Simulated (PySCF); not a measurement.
**Structure revision by computed shifts**

A compound C₇H₈FOP gives the data below (simulated from a calculation) and was assigned the structure `C[P@@H](=O)c1ccc(F)cc1`.

13C{1H} NMR (computed): δ 174.4 (C), 160.0 (C), 141.1 (CH), 133.2 (C), 131.5 (CH2), 119.2 (CH), 13.6 (CH3).

1H NMR (400 MHz, computed): δ 7.71 (m, 1H), 6.71 (m, 1H), 5.91 (m, 1H), 5.73 (m, 1H), 5.53 (m, 1H), 2.06 (s, 3H).

[PySCF 2.14.0 with density-fitted response routines: GFN2-xTB geometry; GIAO PBE0/pcSseg-1 shieldings; one computed conformer; no relativistic terms; rapidly exchanging positions averaged; no solvent model]

δ = σ(ref) − σ, references computed at the same level: 1H (σ = 31.72 ppm), 13C (σ = 186.93 ppm) vs TMS.

Question: Compare with the shifts computed for the proposed structure, pairing carbons in order of shift.

Answer: Structure with atom numbers: `[CH3:1][P@@H:2](=[O:3])[c:4]1[cH:5][cH:6][c:7]([F:8])[cH:9][cH:10]1`; H(Xn) means a hydrogen on atom n.

| atom | computed for proposal | given list | difference |
| --- | --- | --- | --- |
| C7 | 175.4 | 174.4 | +1.0 |
| C5 | 137.5 | 160.0 | -22.5 |
| C10 | 137.5 | 141.1 | -3.6 |
| C4 | 135.2 | 133.2 | +2.0 |
| C6 | 121.6 | 131.5 | -9.9 |
| C9 | 121.6 | 119.2 | +2.4 |
| C1 | 21.7 | 13.6 | +8.1 |

The rms difference is 10.0 ppm and the largest -22.5 ppm at C5 (aromatic CH). The proposal also would give 5 carbon signals, not 7. The carbon types in order of shift don't match either: C, CH, CH, C, CH, CH, CH3 for the proposal against C, C, CH, C, CH2, CH, CH3 in the data. The proposal doesn't fit.

Question: Which isomer fits?

Answer: SMILES C1(C=C)=C[P@@H](=O)C(F)=C1C.

1. δC 174.4, 160.0, 133.2: fully substituted alkene carbon.
2. δC 141.1, 119.2: alkene CH; an sp2 carbon of a C=C bond.
3. δC 131.5: terminal =CH2 carbon; as expected for a trigonal carbon in a double bond.
4. δH 2.06: hydrogen on an allylic methyl carbon; allylic position.

Other isomers checked: C=Cc1c(OC)c[pH]c1F (rms 23.1 ppm).

This is the structure that produced the data.

Splittings by 19F and 31P in the carbon and heteronuclear signals aren't shown, as no couplings were computed. Shifts are as computed. Against solution values, carbons near 30 ppm lie about +3 ppm off and those near 130 ppm about +5 ppm. Of 1211 compounds with measured shifts, 218 miss one by over three times the rms of a fit or turn the order of signals round; such compounds aren't used in these exercises. Multiplicities follow the n + 1 count of equivalent neighbours, as no J values were calculated; m marks all less simple cases, F and P coupling included.

Cost: 3 timed runs behind this (PBE0/pcSseg-1 NMR shielding; inputs of 18 atoms) took 42 s to 1.9 min of wall time each, on one thread of Arm Neoverse V2 (where recorded). Some hosts were shared with other jobs, which can slow a run.
